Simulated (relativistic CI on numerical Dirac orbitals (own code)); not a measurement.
Line list: Electric-dipole lines, Bh XCVIII

These numbers are calculated, not measured: Dirac-Coulomb-Breit CI, KLI orbitals optimised for each configuration, model QED (radiative potential, 1s self-energy scaled to tabulated hydrogen-like ionisation energies), unscaled Slater integrals (own radial code, finite nucleus).

Configurations in the expansion (outside the closed core 1s2): 2s2 2p6, 2s2 2p5 3s, 2s2 2p5 3p, 2s2 2p5 3d, 2s 2p6 3s, 2s 2p6 3p, 2s2 2p5 4s, 2s2 2p5 4p, 2s 2p6 3d, 2s2 2p5 4d, 2s2 2p4 3s2, 2s2 2p5 4f, 2s2 2p4 3s 3p, 2s2 2p5 5s, 2s2 2p4 3s 3d, 2s2 2p5 5p, 2s2 2p4 3p2, 2s2 2p5 5d, 2s2 2p5 5f, 2s2 2p5 5g, 2s2 2p4 3p 3d, 2s2 2p4 3d2, 2s 2p5 3s2, 2s 2p6 4s, 2s 2p6 4p, 2s 2p5 3s 3p, 2s 2p6 4d, 2s 2p6 4f, 2s 2p5 3s 3d, 2s 2p5 3p2, 2s 2p5 3p 3d, 2s 2p6 5s, 2s 2p6 5p, 2s 2p6 5d, 2s 2p6 5f, 2s 2p6 5g. Levels of other configurations are missing.

```tsv
λ vac (Å)	Lower	Upper	A (s⁻¹)	log gf	S velocity/length
0.4359	2s2 2p6 1S_0 [1]	2s2 2p5 3d 3D°_1 [53]	9.26e+15	-0.10	1.00
0.4619	2s2 2p6 1S_0 [1]	2s2 2p5 4d 1P°_1 [41]	4.43e+15	-0.37	0.99
0.6076	2s2 2p6 1S_0 [1]	2s2 2p5 3d 1P°_1 [17]	1.30e+16	0.33	1.00
1.2407	2s2 2p5 3d 3F°_3 [11]	2s2 2p5 5f 3G_4 [78]	4.54e+14	-0.03	0.99
1.2948	2s2 2p5 3d 3F°_4 [14]	2s2 2p5 5f 3G_5 [82]	4.38e+14	0.08	0.99
1.3151	2s2 2p5 3d 3F°_3 [11]	2s 2p6 3d 3D_2 [63]	7.43e+14	-0.02	0.97
1.3153	2s2 2p5 3d 3F°_4 [14]	2s 2p6 3d 3D_3 [72]	6.69e+14	0.08	0.98
1.3154	2s2 2p5 3p 3D_3 [6]	2s 2p6 3p 3P°_2 [56]	7.91e+14	0.01	1.00
1.3162	2s2 2p5 3p 3D_2 [4]	2s2 2p5 4d 3F°_3 [34]	3.82e+14	-0.16	0.98
1.3174	2s2 2p5 3s 3P°_2 [2]	2s 2p6 3s 3S_1 [26]	9.06e+14	-0.15	1.01
1.3177	2s2 2p5 3p 3D_2 [4]	2s 2p6 3p 3P°_1 [32]	9.09e+14	-0.15	1.00
1.7190	2s2 2p5 3p 1P_1 [7]	2s2 2p5 4d 1D°_2 [39]	4.00e+14	-0.05	1.00
1.7198	2s2 2p5 3p 3D_3 [6]	2s2 2p5 4d 3F°_4 [38]	6.33e+14	0.40	1.00
1.7229	2s2 2p5 3p 3P_2 [8]	2s2 2p5 4d 3D°_3 [40]	5.05e+14	0.20	1.00
1.7709	2s2 2p5 3d 3P°_0 [10]	2s2 2p5 4f 3D_1 [43]	6.39e+14	-0.05	0.99
1.7727	2s2 2p5 3d 3F°_3 [11]	2s2 2p5 4f 3G_4 [42]	1.28e+15	0.74	1.00
1.7733	2s2 2p5 3d 3P°_1 [12]	2s2 2p5 4f 3F_2 [44]	7.94e+14	0.27	0.99
1.7759	2s2 2p5 3d 3D°_2 [13]	2s2 2p5 4f 3F_3 [45]	1.02e+15	0.53	0.99
1.7763	2s2 2p5 3d 3D°_2 [13]	2s2 2p5 4f 3F_2 [44]	4.49e+14	0.03	0.99
1.8726	2s2 2p5 3d 3F°_4 [14]	2s2 2p5 4f 3G_5 [46]	1.29e+15	0.87	1.00
1.8754	2s2 2p5 3d 1D°_2 [15]	2s2 2p5 4f 1F_3 [48]	1.05e+15	0.59	0.99
1.8793	2s2 2p5 3d 3D°_3 [16]	2s2 2p5 4f 3F_4 [49]	1.14e+15	0.74	0.99
1.8917	2s2 2p5 3d 1P°_1 [17]	2s2 2p5 4f 1D_2 [47]	1.02e+15	0.44	0.99
2.1325	2s2 2p5 3p 3D_3 [6]	2s2 2p5 4s 3P°_2 [18]	2.83e+14	-0.02	1.01
3.7307	2s2 2p5 4p 3D_3 [28]	2s2 2p5 5d 3F°_4 [74]	1.25e+14	0.37	0.99
3.8172	2s2 2p5 4d 3F°_3 [34]	2s2 2p5 5f 3G_4 [78]	2.25e+14	0.65	1.00
3.8216	2s2 2p5 4d 3D°_2 [36]	2s2 2p5 5f 3F_3 [81]	1.80e+14	0.44	1.00
4.0073	2s2 2p5 4d 3F°_4 [38]	2s2 2p5 5f 3G_5 [82]	2.38e+14	0.80	1.00
4.0097	2s2 2p5 4d 1D°_2 [39]	2s2 2p5 5f 1F_3 [84]	1.93e+14	0.51	1.00
4.0176	2s2 2p5 4d 3D°_3 [40]	2s2 2p5 5f 3F_4 [83]	2.12e+14	0.66	1.00
4.0664	2s2 2p5 4f 3G_4 [42]	2s2 2p5 5g 3H°_5 [85]	3.90e+14	1.03	1.00
4.0667	2s2 2p5 4f 3D_1 [43]	2s2 2p5 5g 3F°_2 [87]	3.12e+14	0.59	1.00
4.0703	2s2 2p5 4f 3F_2 [44]	2s2 2p5 5g 3G°_3 [88]	3.17e+14	0.74	1.00
4.0723	2s2 2p5 4f 3F_3 [45]	2s2 2p5 5g 3G°_4 [89]	3.47e+14	0.89	1.00
4.1523	2s2 2p5 4f 3G_5 [46]	2s2 2p5 5g 3H°_6 [90]	3.92e+14	1.12	1.00
4.1564	2s2 2p5 4f 1D_2 [47]	2s2 2p5 5g 1F°_3 [91]	3.50e+14	0.80	1.00
4.1567	2s2 2p5 4f 1F_3 [48]	2s2 2p5 5g 1G°_4 [92]	3.49e+14	0.91	1.00
4.1587	2s2 2p5 4f 3F_4 [49]	2s2 2p5 5g 3G°_5 [93]	3.65e+14	1.02	1.00
4.5789	2s2 2p5 3s 3P°_2 [2]	2s2 2p5 3p 3P_2 [8]	4.26e+13	-0.17	1.00
4.6055	2s2 2p5 3s 1P°_1 [3]	2s2 2p5 3p 3P_2 [8]	4.18e+13	-0.18	1.01
4.6198	2s2 2p5 3s 3P°_2 [2]	2s2 2p5 3p 3D_3 [6]	8.28e+13	0.27	1.02
4.6345	2s2 2p5 3p 3D_2 [4]	2s2 2p5 3d 3F°_3 [11]	6.02e+13	0.13	1.01
4.6431	2s2 2p5 3s 1P°_1 [3]	2s2 2p5 3p 1P_1 [7]	6.82e+13	-0.18	1.01
11.324	2s2 2p5 4s 3P°_2 [18]	2s2 2p5 4p 3D_3 [28]	1.97e+13	0.42	1.02
11.423	2s2 2p5 4p 3D_2 [22]	2s2 2p5 4d 3F°_3 [34]	1.73e+13	0.38	1.02
```

Terms are leading LS components. Brackets give the number of a level in order of energy, since labels repeat. The list gives strong lines, with weight on those to low levels, among the lowest 115 of 838 levels, so that lines to higher ones, which can be the strongest, are missing. Levels whose partners in the same complex of configurations lie outside the list can be far off, and so can their lines. Rates are taken at the computed energies, electric ones in the length gauge. A velocity-to-length ratio far from 1 marks an uncertain rate.

At this charge energies of transitions that change n are usually good to better than 1 %, and those within a shell (Δn = 0) to a few per cent.

LS names give the leading component of a level, which can be under half, so a name can repeat, a term be missing and a line seem to break the LS rules.

Time and hardware: the calculation behind this took 3 s of wall time on one thread (processor not recorded).
